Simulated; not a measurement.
Reactions of CH$_{7}$GaSSi, SMILES `S[SiH2][CH2][GaH2]`.

Gas-phase electronic energies from the program, PBE0-D4/def2-TZVP geometries. CCSD(T)/CBS is the MP2 limit (def2-TZVPP, def2-QZVPP) plus CCSD(T) − MP2 in def2-TZVPP, frozen cores. This one scheme is used for every species. Triplets are unrestricted, without spin–orbit coupling. For Ga outer-core shells are correlated without core-valence functions, which leaves a few kJ/mol of doubt a bond. Scalar relativity is left out up to krypton. One conformer a species, not always the lowest. Close contacts that the SMILES don't draw, and that count in the energies: S···Ga 2.84 Å in `[CH3][GaH][SiH2]S`.

| reaction | CCSD(T)/CBS(def2) (kcal/mol) |
| --- | --- |
| `S[SiH2][CH2][GaH2]` + `O[SiH3]` → `[SiH3]OC[SiH2]S` + `[GaH3]` | 29.1 |
| `S[SiH2][CH2][GaH2]` → `[CH3][GaH][SiH2]S` | -0.1 |
| `S[SiH2][CH2][GaH2]` → `[SiH3][CH2][GaH][SH]` | -11.5 |
| `S[SiH2][CH2][GaH2]` + `[CH3][AlH2]` → `[CH3][AlH][SiH2]S` + `[CH3][GaH2]` | 2.6 |
| `S[SiH2][CH2][GaH2]` + BH₃ → `BC[SiH2]S` + `[GaH3]` | ? |
| `S[SiH2][CH2][GaH2]` → `[CH3][GaH2]` + `[SiH]S` | 43.0 |
| `S[SiH2][CH2][GaH2]` → `[CH2]` (triplet) + `S[SiH2][GaH2]` | 112.7 |
| `S[SiH2][CH2][GaH2]` + `CNC` → `CN(C)[SiH2]S` + `[CH3][GaH2]` | ? |
| `S[SiH2][CH2][GaH2]` + `N[SiH3]` → `[SiH3]N[SiH2]S` + `[CH3][GaH2]` | -12.4 |
| `S[SiH2][CH2][GaH2]` + H₂S → `S[SiH2]S` + `[CH3][GaH2]` | ? |

Question: Fill in the missing values. (Estimate.)

Answer: Computed: `S[SiH2][CH2][GaH2]` + BH₃ → `BC[SiH2]S` + `[GaH3]`: -3.2 kcal/mol; `S[SiH2][CH2][GaH2]` + `CNC` → `CN(C)[SiH2]S` + `[CH3][GaH2]`: -10.6 kcal/mol; `S[SiH2][CH2][GaH2]` + H₂S → `S[SiH2]S` + `[CH3][GaH2]`: -9.8 kcal/mol.

Largest T1 diagnostic: 0.016, for `[SiH]S`.

Wall-clock times of runs on species here (3 to 14 atoms): PBE0-D4/def2-TZVPP single point (20 runs), 0.25 to 6 s each; MP2/def2-QZVPP single point (13 runs), 4.3 to 54 s each; CCSD(T)/def2-TZVPP single point (20 runs), 0.3 s to 14 min each; PBE0-D4/def2-TZVP vibrational analysis (15 runs), 1.9 s to 4.9 min each. They ran on 2 to 4 threads of various AMD EPYC and Arm Neoverse processors (where recorded). Some hosts were shared with other jobs. The program was a development build.
